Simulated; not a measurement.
# Loss of H2: C2H7BN → C2H5BN + H2

Species: C2H7BN `B[N]CC`, doublet; C2H5BN `B[N]C=C`, doublet; H2 (hydrogen), singlet. 

Shapes, held fixed at every level: PBE0-D4/def2-TZVP. Flexible molecules stand in one conformer, not always the lowest. Programs: an electronic-structure code. The zero-point and thermal change to 298 K, harmonic and unscaled (PBE0-D4/def2-TZVP), is -27.3 kJ/mol.

```tsv
level	kind	ΔH(298 K) (kJ/mol)	core time (sum over the molecules)
HF/def2-SVP	Hartree–Fock	+64.3	–
HF/def2-TZVPP	Hartree–Fock	+54.4	–
SPW92/def2-TZVPP	LDA	+93.6	7.9 s
PBE-D4/def2-TZVPP	GGA	+63.2	16 s
B3LYP-D4/def2-TZVPP	global hybrid	+56.0	23 s
PBE0-D4/def2-TZVPP	global hybrid	+77.2	20 s
wB97M-V/def2-TZVPP	range-separated hybrid	+70.2	61 s
B2PLYP/def2-TZVPP	double hybrid	+60.5	36 s
```

B2PLYP/def2-TZVPP gives ΔH(298 K) = +60.5 kJ/mol; the levels span +54.4 to +93.6. The median of the levels is +63.7. No measured value is set beside it here. Spin contamination: C2H5BN (⟨S²⟩ up to 0.96). Open shells run unrestricted unless RO is named. Core time is wall time times threads, on shared x86 and Arm servers, and rough.

Time and hardware: 27 timed runs behind this (inputs of 2 to 11 atoms) took 0.05 s to 9.6 min of wall time each (median 2.8 s), on 2 to 4 threads of Intel Xeon Platinum 8488C (where recorded). Some hosts were shared, and the program was a development build.
